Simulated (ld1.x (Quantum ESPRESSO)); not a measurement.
LDA (PZ) RRKJ dataset for zinc (Zn), scalar-relativistic all-electron reference.

- Element: zinc
- Generator: ld1.x (Quantum ESPRESSO) 7.5
- Type: norm-conserving RRKJ (Kleinman–Bylander form)
- Functional: LDA (PZ)
- Relativity: scalar-relativistic
- Frozen core: [Ne]
- Valence charge: 20
- Reference configuration: 3s2 3p6 3d10 4s1 4p0 (charge +1)
- Partial waves: 3p (bound): rc 0.90 bohr; 3d (bound): rc 1.50 bohr; 3s (bound): rc 0.60 bohr
- Local potential: the s channel
- Core correction: none

Occupied shells without a wave of their own: 4s. They enter only through the test configuration that unscreens the potential.

All-electron outer shells of the reference configuration (LDA (PZ), scalar-relativistic, ld1.x):

| shell | level (eV) | outermost node (bohr) | outermost maximum (bohr) |
| --- | --- | --- | --- |
| 2p | -1013.07 | – | 0.15 |
| 3s | -138.38 | 0.28 | 0.59 |
| 3p | -93.02 | 0.25 | 0.59 |
| 3d | -20.12 | – | 0.56 |
| 4s | -14.35 | 0.85 | 1.99 |
| 4p | -8.00 | 0.92 | 2.52 |

Results:

* Cutoffs needed: 300 Ry and over 300 Ry (the cutoffs (Ry, on a coarse ladder) from which the occupation-weighted sum of valence levels, in a spherical-Bessel basis at the reference potential, stays within 10 and 1 mRy of its value at 400 Ry)
* Ghost test: no extra level below or beside the all-electron valence levels (p, d, s, f tested) (spherical-Bessel basis up to 400 Ry, 20 bohr box)
* Largest excitation error: +223 meV (all-electron minus pseudo) for 3s2 3p6 3d8 4s0 4p0, out of 7 test configurations

Generation and tests took about 4.7 s on one core of a shared server CPU.
